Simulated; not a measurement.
Results of a calculation; reference values are marked as such.
Li2+, configuration 1s0.75 2p0.25 (fractional occupations, a model configuration).

Level of theory: non-relativistic Kohn-Sham, Wu-Cohen GGA, spin-polarised, spherical densities, point nucleus; open shells are filled with parallel spins first (a radial shooting solver on a logarithmic mesh with Libxc functionals).

Energy parts (eV):
| part | energy |
|---|---|
| total | -99.866 |
| kinetic | 99.749 |
| electron-nucleus | -199.119 |
| Hartree | 18.181 |
| exchange-correlation | -18.677 |

Orbitals (lengths in bohr, moments of r in powers of bohr):
1s up: occ. 0.75; eigenvalue (eV) -109.1491; <r^2> 0.3307; <1/r> 3.031
2s up: occ. 0; eigenvalue (eV) -21.7130; <r^2> 5.583; <1/r> 0.6719
2p up: occ. 0.25; eigenvalue (eV) -20.2676; <r^2> 4.406; <1/r> 0.6639

The highest occupied level is 2p up at -20.268 eV. The configuration is held as typed, so some empty levels lie below it. The density falls to 0.001 e/bohr^3 at r = 2.44 bohr.

Time and hardware: the calculation behind this took 0.05 s on one thread (processor not recorded).
